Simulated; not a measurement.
Species: Rn83+. Configuration: [He] 2s1 (the NIST ground configuration).

Calculated with a radial shooting solver on a logarithmic mesh with Libxc functionals: Dirac Kohn-Sham, PBE, spin-unpolarised, spherical densities, finite nucleus; Fermi nuclear charge, rms radius 5.6915 fm.

Energy parts (eV):
part                      energy
total                 -252316.76
kinetic                324276.74
electron-nucleus      -579464.55
Hartree                  4884.78
exchange-correlation    -2013.73

Orbitals (lengths in bohr, moments of r in powers of bohr; r(max) is where P^2 peaks):
orbital	occ.	eigenvalue (eV)	<r^4>	<r^2>	r(max)	small-component weight
1s1/2	2	-110097.0	2.721e-07	0.0003123	0.009107	1.10e-01
2s1/2	1	-27776.38	0.00003220	0.004304	0.05221	2.75e-02
2p1/2	0	-27553.54	0.00001783	0.002936	0.03743	2.74e-02
2p3/2	0	-24461.24	0.00002958	0.003937	0.04514	2.42e-02
3s1/2	0	-11876.79	0.0007754	0.02295	0.1364	1.18e-02
3d3/2	0	-10860.31	0.0004392	0.01634	0.1015	1.07e-02
3d5/2	0	-10623.72	0.0004890	0.01737	0.1052	1.05e-02

The highest occupied level is 2s1/2 at -27776 eV. Summed over all electrons, <r^2> = 0.004929 bohr^2, which gives a Langevin (diamagnetic) susceptibility term of -0.0039 x 10^-6 cm^3/mol. For comparison, the ionisation energy in NIST's Atomic Spectra Database is 27903.1 eV (theoretical). In exact Kohn-Sham theory the highest level is minus the ionisation energy, but local and semilocal functionals leave it too shallow, through self-interaction and a potential that decays too fast; potentials with the right tail come closer. The density falls to 0.001 e/bohr^3 at r = 0.23 bohr.

Beside tabulated values, note that spin-unpolarised runs miss the spin-polarisation part of the exchange energy of open shells.

Run time: the run behind this needed 0.02 s of wall time on one thread (processor not recorded).
